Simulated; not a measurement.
Values are calculated unless marked as measured or tabulated.
Species: the darmstadtium ion Ds+. Configuration: [Rn] 5f14 6d(up 5, down 3) 7s1 (not the ground configuration).

Code: a radial shooting solver on a logarithmic mesh with Libxc functionals. Model: scalar-relativistic Kohn-Sham, PBE, spin-polarised, spherical densities, point nucleus; open shells are filled with parallel spins first (spin-orbit coupling, left out, can overturn this in heavy ions).

Energy parts (hartree):
total: -44801.3362
kinetic: 59344.4750
electron-nucleus: -119475.3917
Hartree: 15990.3414
exchange-correlation: -660.7609

Orbitals (lengths in bohr, moments of r in powers of bohr; <r^-3> diverges for s and p1/2):
orbital  occ.  eigenvalue (hartree)  <r^-3>       <r^4>      <r>      <r^2>
1s up       1             -6770.830       -   6.829e-08  0.01007  0.0001479
1s down     1             -6770.829       -   6.829e-08  0.01007  0.0001479
2s up       1             -1366.547       -   8.430e-06  0.04236   0.002160
2s down     1             -1366.544       -   8.430e-06  0.04236   0.002160
2p up       3             -1032.337  106700  0.00001010  0.04256   0.002233
2p down     3             -1032.335  106700  0.00001010  0.04256   0.002233
3s up       1             -364.2037       -   0.0003007   0.1106    0.01406
3s down     1             -364.2025       -   0.0003007   0.1106    0.01406
3p up       3             -274.9973   27870   0.0004422   0.1202    0.01680
3p down     3             -274.9961   27870   0.0004422   0.1202    0.01680
3d up       5             -220.2855    2504   0.0003552   0.1107    0.01432
3d down     5             -220.2835    2504   0.0003552   0.1107    0.01432
4s up       1             -102.9785       -    0.005648   0.2361    0.06297
4s down     1             -102.9762       -    0.005647   0.2361    0.06297
4p up       3             -74.17607    8023    0.009138   0.2647    0.07956
4p down     3             -74.17390    8023    0.009138   0.2647    0.07956
4d up       5             -53.34605   677.8     0.01113   0.2734    0.08582
4d down     5             -53.34349   677.8     0.01113   0.2734    0.08582
4f up       7             -33.70775   158.9     0.01027   0.2601    0.07805
4f down     7             -33.70530   158.9     0.01027   0.2601    0.07805
5s up       1             -26.30036       -     0.08325   0.4682     0.2450
5s down     1             -26.29511       -     0.08326   0.4682     0.2451
5p up       3             -16.80483    2253      0.1528   0.5420     0.3295
5p down     3             -16.80011    2252      0.1528   0.5420     0.3295
5d up       5              -9.29972   166.5      0.2676   0.6138     0.4267
5d down     5              -9.29483   166.6      0.2671   0.6137     0.4265
6s up       1              -4.77249       -       1.557   0.9711      1.051
6s down     1              -4.75388       -       1.539   0.9689      1.046
5f up       7              -2.42409   27.18      0.7560   0.7527     0.6623
5f down     7              -2.41476   27.27      0.7431   0.7508     0.6583
6p up       3              -2.32356   419.7       4.211    1.229      1.695
6p down     3              -2.28621   426.1       4.118    1.223      1.677
7s up       1              -0.63230       -       68.24    2.450      6.739
6d up       5              -0.57998   16.21       26.30    1.833      3.897
7s down     0              -0.57268       -       75.05    2.494      7.009
6d down     3              -0.52127   16.51       27.51    1.836      3.933

The highest occupied level is 6d down at -14.184 eV. The configuration is held as typed, so some empty levels lie below it. The density falls to 0.001 e/bohr^3 at r = 4.11 bohr. Spin moment in Bohr magnetons: 3.

Run time: the calculation behind this took 0.44 s of wall time on one thread (processor not recorded).
